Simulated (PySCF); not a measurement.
C₅H₅, charge +1, singlet, geometry from GFN2-xTB (a state made from the parent by changing its charge), with bond 9-4 at 2.0 times its length. Base run: DF-CAMB3LYP/pcseg-1 (PySCF).

Input for PySCF:
```python
from pyscf import gto, scf, dft

mol = gto.M(
    atom='''
C     0.500745    0.818192   -0.329882
C    -0.705862    1.170094   -0.088733
C    -1.009651   -0.279132    0.338490
C     0.262979   -1.107492    0.193110
C     1.271335   -0.335880   -0.262403
H    -1.359705    2.012629   -0.113411
H    -1.348749   -0.270467    1.378817
H    -1.802422   -0.671869   -0.305416
H     0.322666   -3.203402    0.676549
H     2.300774   -0.509533   -0.498311
''',
    basis='pcseg-1',
    charge=1,
    spin=0,
    verbose=4,
)

mf = dft.RKS(mol)
mf.xc = 'camb3lyp'
mf = mf.density_fit(auxbasis='def2-universal-jkfit')
mf.kernel()
```

The base run was repeated with changes; each row names its change, and settings that it needs were set with it.

```
change                                                                            ΔE vs base (mEh)  SCF cycles        outcome
--------------------------------------------------------------------------------  ----------------  ----------  -------------
base                                                                                         0.000          11      converged
damp = 0.5; diis_start_cycle = 5                                                             0.000          12      converged
level_shift = 0.5 (with mf.max_cycle = 100)                                                  0.000          20      converged
level_shift = 1.0 (with mf.max_cycle = 100)                                                  0.000          39      converged
init_guess = atom                                                                            0.000          12      converged
solver = newton                                                                              0.000           -      converged
init_guess = 1e                                                                              0.000          15      converged
diis = off; damp = 0.6 (with mf.diis_start_cycle = 200; with mf.max_cycle = 150)             0.000          26      converged
init_guess = huckel                                                                          0.000          15      converged
init_guess = mod_huckel                                                                      0.000          15      converged
diis = off (with mf.max_cycle = 100)                                                             -         100  not converged
conv_tol = 1e-4                                                                              0.020           6      converged
level_shift = 0.3 (with mf.max_cycle = 100)                                                  0.000          15      converged
```
